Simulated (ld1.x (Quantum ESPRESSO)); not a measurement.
# Transferability test, TM potential for Sn (Z = 50)

- Element: tin
- Generator: ld1.x (Quantum ESPRESSO) 7.5
- Type: norm-conserving Troullier–Martins (Kleinman–Bylander form)
- Functional: LDA (PZ)
- Relativity: scalar-relativistic
- Frozen core: [Ar] 3d10
- Valence charge: 22
- Reference configuration: 4s2 4p6 4d10 5s2 5p1.5 (charge +0.5)
- Partial waves: 4s (bound): rc 1.45 bohr; 4p (bound): rc 1.05 bohr; 4d (bound): rc 1.15 bohr
- Local potential: all-electron potential smoothed inside 1.35 bohr (lloc = -2)
- Core correction: Bessel-smoothed model core, default radius (core density twice the valence density)

Occupied shells without a wave of their own: 5p, 5s. They enter only through the test configuration that unscreens the potential, and ld1.x also counts them in the model core charge.

Energies are relative to the spin-unpolarised reference configuration 4s2 4p6 4d10 5s2 5p1.5; without spin polarisation the order of configurations can differ from experiment. Spin-polarised rows fill each open shell by Hund’s rule, majority spin first.

ld1.x takes every shell without a wave as core, so the model core holds the 5p, 5s electrons as well and exchange and correlation see them twice. This cancels in the reference configuration, but the file is broken for other ones, and its errors say nothing about a proper core correction.

```csv
valence configuration,charge,ΔE all-electron (eV),error AE − PS (meV)
4s2 4p6 4d10 5s2 5p2,0,-2.716,-55
4s2 4p6 4d10 5s2 5p1,+1,4.382,-11
4s2 4p6 4d10 5s2 5p0,+2,18.646,-300
4s2 4p6 4d10 5s0 5p0,+4,91.655,-14295
4s2 4p6 4d10 5s1 5p2,+1,12.116,-4491
4s2 4p5 4d10 5s2 5p2,+1,94.677,+13
4s2 4p6 4d9 5s2 5p2,+1,30.051,-4.7
4s2 4p6 4d10 5s2 5p1.5 (spin-polarised),+0.5,-0.304,-81
4s2 4p6 4d10 5s2 5p2 (spin-polarised),0,-3.191,-173
```

Levels in the configuration 4s2 4p6 4d10 5s2 5p2 (spin-polarised):

| level | all-electron (eV) | pseudo (eV) |
| --- | --- | --- |
| 4s up | -133.553 | -133.507 |
| 4p up | -89.464 | -89.412 |
| 4d up | -25.854 | -25.784 |
| 5s up | -11.142 | -14.746 |
| 5p up | -4.222 | -3.986 |
| 4s down | -133.492 | -133.448 |
| 4p down | -89.392 | -89.342 |
| 4d down | -25.685 | -25.642 |
| 5s down | -10.201 | -14.172 |

These tests converged, but a pseudo level misses the all-electron one widely, so the file describes the atom poorly there or has found another state: 4s2 4p6 4d10 5s2 5p2: 5s by 3.7 eV; 4s2 4p6 4d10 5s2 5p1: 5s by 4.2 eV; 4s2 4p6 4d10 5s2 5p0: 5s by 4.9 eV; 4s2 4p6 4d10 5s0 5p0: empty 5s by 9.5 eV; 4s2 4p6 4d10 5s1 5p2: 5s by 5.2 eV; 4s2 4p5 4d10 5s2 5p2: 5s by 5.3 eV; 4s2 4p6 4d9 5s2 5p2: 5s by 5.1 eV.

The potential misses its own reference levels by up to 4.0 eV, so it is not fit for use.

Cost: the run behind this needed 2.3 s on one thread (processor not recorded).
